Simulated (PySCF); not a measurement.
MoOF₄, SMILES [F][Mo]([F])(=[O])([F])[F], multiplicity 1. Atoms are numbered in the order given.

```xyz
6

Mo     0.0000     0.0000     0.0834
O      0.0000     0.0000     1.7687
F      0.0000     0.0000    -1.8224
F     -1.5698    -0.9063    -0.0463
F      0.0000     1.8127    -0.0463
F      1.5698    -0.9063    -0.0463
```

Coordinates come from a r2SCAN-D4/def2-SVP optimisation. The spin state was assumed, not searched. The structure is a trigonal bipyramid with O in an axial place (C3v), not the square pyramid with apical O (C4v) that the free molecule takes in the gas phase; the two were not compared. The axial F and the three equatorial F therefore differ here, while the square pyramid has four equivalent F. The def2 effective core potentials stand for the cores of Mo; spin–orbit coupling is left out.

Method: PBE/def2-TZVP run with PySCF.

ESP charges are fitted to the potential on shells at 1.4 to 2.0 van der Waals radii. Atomic charges (e):

```json
[
 {"atom": "Mo1", "Löwdin": "0.85", "ESP fit": "1.47"},
 {"atom": "O2", "Löwdin": "-0.18", "ESP fit": "-0.39"},
 {"atom": "F3", "Löwdin": "-0.26", "ESP fit": "-0.39"},
 {"atom": "F4", "Löwdin": "-0.14", "ESP fit": "-0.23"},
 {"atom": "F5", "Löwdin": "-0.14", "ESP fit": "-0.23"},
 {"atom": "F6", "Löwdin": "-0.14", "ESP fit": "-0.23"}
]
```
